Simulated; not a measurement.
Problem. Lr LXXIV, 30 electrons, occupied as [Ar] 3d10 4s2. All-electron calculation, Dirac Kohn-Sham, PBE, spin-unpolarised, spherical densities, finite nucleus; Fermi nuclear charge, rms radius 5.95 fm (estimated from 0.836 A^(1/3) + 0.57 fm). Program: a radial shooting solver on a logarithmic mesh with Libxc functionals.

Spin-orbit splittings of the eigenvalues, e(l+1/2) - e(l-1/2), with zeta = 2 splitting/(2l+1) and mean radii in bohr:

| shell | occ. | splitting (eV) | zeta (eV) | <r> j=l-1/2 | <r> j=l+1/2 |
|---|---|---|---|---|---|
| 2p | 6 | ? | ? | 0.03723 | 0.04901 |
| 3p | 6 | 1701 | 1134 | 0.1126 | 0.1322 |
| 3d | 10 | 326.0 | 130.4 | 0.1129 | 0.1185 |

Estimate the 2p splitting.

Solution. 6868 eV (zeta = 4578 eV).

Run time: the calculation behind this took 0.08 s on one thread (processor not recorded).
